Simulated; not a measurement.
Values are calculated unless marked as measured or tabulated.
Q: Isoelectronic series with 9 electrons, each ion in its NIST ground configuration. Level of theory: Dirac Kohn-Sham, PBEsol, spin-unpolarised, spherical densities, point nucleus; open shells fill j = l - 1/2 first (a radial shooting solver on a logarithmic mesh with Libxc functionals). Total energies (hartree) and mean radii <r> (bohr):

| ion | configuration | E (hartree) | 2p3/2 | 2p1/2 |
|---|---|---|---|---|
| F | [He] 2s2 2p5 | -99.44875 | 1.106 | 1.103 |
| Cl8+ | [He] 2s2 2p5 | -432.91855 | 0.3872 | 0.3851 |
| Mn16+ | [He] 2s2 2p5 | -1011.25850 | 0.2380 | 0.2353 |
| As24+ | [He] 2s2 2p5 | -1840.18523 | 0.1718 | 0.1684 |
| In40+ | [He] 2s2 2p5 | -4288.02589 | 0.1100 | 0.1051 |
| La48+ | [He] 2s2 2p5 | -5935.3006 | 0.09303 | 0.08733 |
| Tb56+ | [He] 2s2 2p5 | -7891.8786 | 0.08045 | 0.07392 |
| Ta64+ | [He] 2s2 2p5 | -10186.6576 | 0.07074 | 0.06333 |
| Tl72+ | [He] 2s2 2p5 | -12858.7788 | 0.06301 | 0.05466 |
| Ac80+ | [He] 2s2 2p5 | -15962.6422 | 0.05669 | 0.04733 |
| Bk88+ | [He] 2s2 2p5 | -19576.8838 | 0.05142 | 0.04095 |
| Db96+ | [He] 2s2 2p5 | -23821.9660 | 0.04695 | 0.03525 |

Estimate the row of Nb32+ ([He] 2s2 2p5).

A: E (hartree) -2928.40926; 2p3/2 0.1342; 2p1/2 0.1301.

Time and hardware: 13 timed runs behind this needed 0.03 to 0.04 s of wall time each (median 0.04 s), on one thread (processor not recorded).
